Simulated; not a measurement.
Two isomers of C7H14O: A = `C[C@@H]1CCC[C@@H](O)C1`, B = `CCCCC(=O)CC`.

Isolated molecules relaxed with PBE0-D4/def2-TZVP; ΔE leaves out vibrations. CCSD(T)/CBS is the MP2 limit (def2-TZVPP, def2-QZVPP) plus CCSD(T) − MP2 in def2-TZVPP, frozen cores. DFT in def2-TZVPP. B3LYP here is the variant with VWN-RPA as its local correlation; programs differ in this. Each species was taken in one conformer, which may not be the lowest.

Which is lower in electronic energy at CCSD(T)/CBS, and by how much? (Estimate.)

Computed: A, by 7.6 kcal/mol.

Give E(B) − E(A) in kcal/mol with PBE0-D4, LDA (SPW92), B2PLYP, BLYP-D4, B3LYP, PBE-D4, CCSD(T)/def2-SVP. (Estimate.)

The calculation gave: PBE0-D4 8.2, LDA (SPW92) 14.9, B2PLYP 2.5, BLYP-D4 -0.6, B3LYP -0.4, PBE-D4 4.8, CCSD(T)/def2-SVP 5.3. The order is the other way round with BLYP-D4, B3LYP.

Largest T1 diagnostic: 0.011.

The D4 term adds +2.9 kcal/mol with B3LYP and +1.5 kcal/mol with PBE0; it sums over pairs of atoms, weighted by their polarisabilities, and B3LYP, whose exchange is more repulsive, gets the larger term. At CCSD(T), def2-SVP lies −2.3 kcal/mol from the extrapolated value and def2-TZVPP −0.7 kcal/mol.

Wall times of runs on species here (22 atoms): PBE0-D4/def2-TZVPP single point (2 runs), 2.4 to 2.8 s each; CCSD(T)/def2-TZVPP single point (2 runs), 36 to 39 s each. They ran on one NVIDIA H100 GPU, with 2 threads of AMD EPYC 7R13. The hosts and some GPUs were shared with other jobs. The program was a development build.
